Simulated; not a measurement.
Exchange energies: the exact (Fock) value of the Kohn-Sham orbitals and density-functional approximations, as 100 (|E| - |E exact|)/|E exact|, negative where the magnitude is too small. Species: Am [Rn] 5f7 7s2; U6+ [Rn]; Dy62+ [He] 2s2; Mn [Ar] 3d5 4s2. All-electron calculation, non-relativistic Kohn-Sham, exchange-only B88, spin-polarised, spherical densities, point nucleus. Program: a radial shooting solver on a logarithmic mesh with Libxc functionals. Every spin shell is full or empty, so the densities are truly spherical. Functionals are evaluated on that one density, not self-consistently.

| functional | Am | U6+ | Dy62+ | Mn |
|---|---|---|---|---|
| exact (hartree) | -454.715 | -428.258 | -53.4700 | -50.8485 |
| LDA | -3.51 | -3.63 | -12.36 | -6.41 |
| PBE | -0.32 | -0.38 | -0.88 | -0.24 |
| PBEsol | -1.67 | -1.75 | -5.08 | -2.75 |
| revPBE | -0.25 | -0.30 | +0.26 | +0.03 |
| PW91 | +0.05 | 0.00 | -0.57 | +0.20 |
| PW86 | -0.44 | -0.48 | +0.76 | +0.51 |
| AM05 | -3.34 | -3.46 | -9.79 | -5.75 |
| SOGGA | -1.67 | -1.76 | -5.22 | -2.77 |
| B86b | -0.01 | -0.05 | -0.03 | +0.31 |
| revTPSS | -0.88 | -0.93 | +0.35 | -0.47 |
| SCAN | +0.02 | -0.01 | -0.47 | +0.41 |
| MS2 | -0.67 | -0.71 | +0.54 | -0.01 |
| Tao-Mo | -0.82 | -0.87 | +0.73 | -0.23 |

Run times: 4 timed runs behind this needed 0.1 to 0.49 s of wall time each, on one thread (processor not recorded).
